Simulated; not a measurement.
Coupled-cluster diagnostics for SiHMe2I (C2H7ISi).

Geometry of the singlet (PBE-D4/def2-SVP):

Cartesian coordinates in Å:
```
Si 0.5133 0.4309 0.0045
H 1.1304 1.3748 1.0000
C -1.2611 0.9312 -0.3759
H -1.3096 1.9720 -0.7520
H -1.8774 0.8627 0.5454
H -1.7010 0.2625 -1.1428
C 0.6442 -1.3486 0.6041
H 1.6984 -1.6259 0.8015
H 0.2356 -2.0481 -0.1524
H 0.0674 -1.4724 1.5451
I 1.8598 0.6608 -2.0776
```

In the def2 sets I takes a core potential; there is no spin–orbit coupling. Correlated methods freeze 11 core orbitals; core or outer-core shells of I are correlated, in sets that lack core-valence functions.

Question: Estimate the CCSD(T) correlation energy, the shares of MP2 and (T), T1 and the reference's ⟨S²⟩ for: charge 0, singlet, own geometry in def2-TZVP; and the rough time on 4 threads of Arm Neoverse V1 on a shared host.

Answer: 
```
                          state      basis  correlation (eV)  MP2 share (%)  (T) share (%)     T1  ⟨S²⟩ (pure)  wall time
charge 0, singlet, own geometry  def2-TZVP           -27.318           95.6            2.9  0.009  0.00 (0.00)       78 s
```
Customary marks for T1 are 0.02 (closed shells), 0.045 (open shells) and about 0.05 (3d metals). T1 stays under 0.02 throughout.
